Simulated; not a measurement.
Ideal-gas functions of C₃H₄SSi, SMILES `C#CC1[SiH2]S1` at 600 K and 1 bar, from a frequency run at PBE0-D4/def2-TZVP.

Molar mass 100.22 g/mol, point group C1 (symmetry number 1), electronic degeneracy 1, moments of inertia 85.623, 216.53, 273.495 u Å². Harmonic wavenumbers (cm⁻¹, unscaled): 145, 174, 428, 435, 507, 570, 578, 617, 633, 685, 696, 769, 948, 955, 1070, 1252, 2224, 2253, 2279, 3144, 3485.

Use S(trans) = R[1.5 ln M + 2.5 ln T − 1.1517]; rotational temperatures θ = 24.2544 K / I; S(rot) = R[ln(√π/σ · √(T³/θAθBθC)) + 1.5]; for each mode x = 1.438777 ν̃/T, S = R[x/(eˣ − 1) − ln(1 − e⁻ˣ)] and H = RT x/(eˣ − 1); 1 cm⁻¹ = 0.0119627 kJ/mol; R = 8.31446 J/(mol·K).

Problem. By hand: the entropy, in J/(mol·K).

Solution. Translation 180.9. Rotation: θ = 0.2833, 0.112, 0.0887 K, giving 121.4. Vibration, mode by mode: 17.14, 15.64, 8.45, 8.33, 7.18, 6.33, 6.24, 5.78, 5.60, 5.06, 4.96, 4.31, 3.07, 3.03, 2.44, 1.73, 0.26, 0.24, 0.23, 0.04, 0.02, in all 106.1. Electronic 0.0. Sum 408.4 J/(mol·K).

Problem. By hand: H − E and G − E in kJ/mol, counted from the electronic energy.

Solution. Zero-point energy ½ × 23847 × 0.0119627 = 142.6; thermal vibration 35.8; translation, rotation and pV give 4 RT = 20.0. H − E = 198.4 kJ/mol, and G − E = 198.4 − 600 × 408.4/1000 = -46.6 kJ/mol.

Vibration gives 26 % of the entropy, 17.1 J/(mol·K) of it from the mode under 150 cm⁻¹: soft modes count most, and the harmonic formula is weakest for them. The sum counts one conformer and one mirror image; others add a mixing term.

Wall-clock times of runs on this molecule (9 atoms): PBE0-D4/def2-TZVP relaxation, 50 s; PBE0-D4/def2-TZVP vibrational analysis, 3.2 min. They ran on 2 threads of Intel Xeon at 2.8 GHz. The hosts were shared with other jobs. The program was a development build.
